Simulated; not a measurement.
Reactions of Cl₂O₂W (`[O]=[W](=[O])([Cl])[Cl]`).

Calculated with an electronic-structure code (gas phase, PBE0-D4/def2-TZVP geometries, no zero-point term in ΔE). CBS: MP2 limit from def2 TZ/QZ plus the TZ coupled-cluster correction, frozen cores. This one scheme is used for every species. DFT in def2-TZVPP. def2 core potentials past Kr. For W outer-core shells are correlated without core-valence functions, which leaves a few kJ/mol of doubt a bond. Each species was taken in one conformer, which may not be the lowest.

```tsv
reaction	ωB97M-V (kJ/mol)	HF/CBS(def2) (kJ/mol)	r2SCAN-D4 (kJ/mol)	CCSD(T)/def2-SVP (kJ/mol)
`[O]=[W](=[O])([Cl])[Cl]` + H₂O → `[O]=[W](=[O])([OH])[Cl]` + HCl	16	12	19	12
`[O]=[W](=[O])([Cl])[Cl]` + H–F → `[O]=[W](=[O])([F])[Cl]` + HCl	-4	-9	-3	-7
`[O]=[W](=[O])([Cl])[Cl]` + NH₃ → `[NH2][W](=[O])(=[O])[Cl]` + HCl	37	36	43	31
`[O]=[W](=[O])([Cl])[Cl]` + CH₄ → `[CH3][W](=[O])(=[O])[Cl]` + HCl	129	131	139	130
```

**Question.** Give the CCSD(T)/CBS values in the same order. (An estimate is asked.)

**Answer.** The program gave: 25, 11, 40, 128 kJ/mol.

Largest T1 diagnostic: 0.023, for `[CH3][W](=[O])(=[O])[Cl]`.

Wall times of runs on species here (2 to 8 atoms): PBE0-D4/def2-TZVPP single point (10 runs), 0.15 to 5.5 s each; PBE0-D4/def2-TZVP vibrational analysis (10 runs), 0.8 s to 3.2 min each. They ran on 2 to 4 threads of various AMD EPYC, Arm Neoverse and Intel Xeon processors (where recorded). Some hosts were shared, so the times are rough. The program was a development build.
